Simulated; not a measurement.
Born–Oppenheimer molecular dynamics of C₃H₉NSi (14 atoms, charge 0, multiplicity 1). It starts from a relaxed structure.

Computed with RKS revPBE/6-31G.

```json
{"ensemble": "NVT, Nosé–Hoover chain", "time step": "3 fs", "steps asked": "120", "set temperature": "300 K", "thermostat": "time constant 300 fs, chain length 5", "seed": "250425"}
```

First frame:

```xyz
14
Properties=species:S:1:pos:R:3
C -1.846 0.494 -0.562
N -0.512 0.190 -0.072
C 0.391 -0.810 -0.713
C 1.631 -0.661 0.249
Si 0.625 0.701 1.226
H -1.833 0.899 -1.598
H -2.317 1.252 0.086
H -2.504 -0.403 -0.562
H 0.635 -0.552 -1.766
H -0.037 -1.836 -0.707
H 1.862 -1.572 0.823
H 2.544 -0.303 -0.250
H 1.131 2.145 1.203
H 0.215 0.427 2.674
```

(1) What does the run give?

(2) What happens to the structure?

(3) How do temperature and energy run in time?

## Answers

(1) The run went to its last step.

- steps done: 120
- time covered: 360 fs
- mean temperature over the second half: 4891 K
- spread of the potential energy over the second half: 119.5 meV per atom
- mean potential energy of the second half above the start: 2953.9 meV per atom

The conserved energy changed by up to 150000 meV per atom, so the integration failed: the time step of 3 fs is too long for the fastest motions that this run met, and the later frames carry no physical meaning.

(2) Parted: C1–H6 1.11 → 33.12 Å, C1–H7 1.10 → 23.67 Å, C1–H8 1.11 → 34.47 Å, N2–C3 1.49 → 2.36 Å, N2–Si5 1.80 → 5.72 Å, C3–C4 1.58 → 4.91 Å. Joined: C1–C4 3.75 → 1.76 Å. It ends as C + C2N + H + H + H + H + H + H + H + H2Si. Pairs count as bonded within 1.25 times the sum of covalent radii (0.12 Å more for H–H). Another seed would give other details.

(3) 
| time (fs) | T (K) | potential energy less start (eV) | conserved less start (meV/atom) |
| --- | --- | --- | --- |
| 0.0 | 300 | 0.000 | 0.00 |
| 30.0 | 908 | 1.769 | 193.58 |
| 60.0 | 52937 | 24.441 | 13132.26 |
| 90.0 | 26250 | 30.180 | 15115.07 |
| 120.0 | 221109 | 40.032 | 146456.14 |
| 150.0 | 36229 | 38.759 | 146460.89 |
| 180.0 | 15413 | 42.475 | 147557.19 |
| 210.0 | 7184 | 42.635 | 147555.88 |
| 240.0 | 4299 | 42.146 | 147551.87 |
| 270.0 | 2975 | 41.683 | 147552.39 |
| 300.0 | 3824 | 39.382 | 147643.96 |
| 330.0 | 2516 | 39.912 | 147633.35 |
| 360.0 | 2021 | 42.983 | 147943.44 |

Time of the run: 4.3 min on 1 CPU thread of a shared host.
